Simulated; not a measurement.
Reaction (redistribution): `OB(Br)Br` + `C[CH2][In]([OH])[OH]` → `CCB(O)Br` + `[OH][In]([OH])[Br]`

Computed with an electronic-structure code on PBE0-D4/def2-TZVP structures; ΔE is electronic, products minus reactants. CCSD(T)/CBS is the MP2 limit (def2-TZVPP, def2-QZVPP) plus CCSD(T) − MP2 in def2-TZVPP, frozen cores. DFT in def2-TZVPP. def2 core potentials past Kr. For Br, In outer-core shells are correlated without core-valence functions, which leaves a few kJ/mol of doubt a bond. Scalar relativity is left out up to krypton. One conformer a species, not always the lowest.

| level | ΔE (kcal/mol) |
| --- | --- |
| PBE | -17.4 |
| CCSD/CBS(def2) | -20.0 |

(1) What does CCSD(T)/CBS give? (Best estimate.)

Largest T1 diagnostic among the species: 0.015.

Answers

(1) The program gave: -19.0 kcal/mol. The listed levels differ from it by 1.6, -1.0 kcal/mol.

In def2-TZVPP, CCSD(T) changes the Hartree–Fock value by +8.2 kcal/mol (the triples alone add +1.0 kcal/mol) and MP2 changes it by +9.7 kcal/mol. From PBE to PBE0 (25 % exact exchange), in def2-TZVPP and without D4, ΔE moves by −2.4 kcal/mol.

CCSD(T)/CBS has its own doubt, a few kJ/mol and more with outer-core shells, so smaller differences from it don't rank the levels.

Wall times of runs on species here (5 to 12 atoms): PBE0-D4/def2-TZVPP single point (4 runs), 2.5 to 4.3 s each; PBE0-D4/def2-TZVP vibrational analysis (3 runs), 85 s to 3.6 min each. They ran on 2 to 4 threads of various AMD EPYC and Arm Neoverse processors (where recorded). Some hosts were shared, and the program was a development build.
